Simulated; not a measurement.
Consider the formal exchange of groups at a Ge–C bond: `[NH2][GeH2][CH]=O` + `BCOC` → `B[CH2][GeH2][NH2]` + `COC=O`.

Isolated molecules relaxed with PBE0-D4/def2-TZVP; ΔE leaves out vibrations. CCSD(T)/CBS adds triple-zeta CCSD(T) − MP2 to the extrapolated MP2 energy (def2 sets, frozen cores). Functionals use def2-TZVPP. For Ge outer-core shells are correlated without core-valence functions, which leaves a few kJ/mol of doubt a bond. Scalar relativity is left out up to krypton. Each species was taken in one conformer, which may not be the lowest.

CCSD(T)/CBS gives -168.9 kJ/mol.

Problem. Another level gave -165.4 kJ/mol. Which?
A. CCSD/def2-TZVPP
B. r2SCAN-D4/def2-TZVPP
C. HF/def2-TZVPP
D. MP2/def2-TZVPP

Solution. A. CCSD/def2-TZVPP -165.4, MP2/def2-TZVPP -181.2, r2SCAN-D4 -176.0, HF/def2-TZVPP -154.4 kJ/mol.

Largest T1 diagnostic among the species: 0.015.

From PBE to PBE0 (25 % exact exchange), in def2-TZVPP and without D4, ΔE moves by −3.2 kJ/mol. The D4 term adds −3.9 kJ/mol with B3LYP and −2.0 kJ/mol with PBE0; it sums over pairs of atoms, weighted by their polarisabilities, and B3LYP, whose exchange is more repulsive, gets the larger term.

B3LYP here is the variant with VWN-RPA as its local correlation; programs differ in this.

CCSD(T)/CBS has its own doubt, a few kJ/mol and more with outer-core shells, so smaller differences from it don't rank the levels.

Wall times of runs on species here (8 to 12 atoms): PBE0-D4/def2-TZVPP single point (4 runs), 1.7 to 3.2 s each on 2 to 4 threads; PBE0-D4/def2-TZVP vibrational analysis (2 runs), 68 s to 2.5 min each on 2 threads. The processor was Arm Neoverse V1 (where recorded). Some hosts were shared with other jobs. The program was a development build.
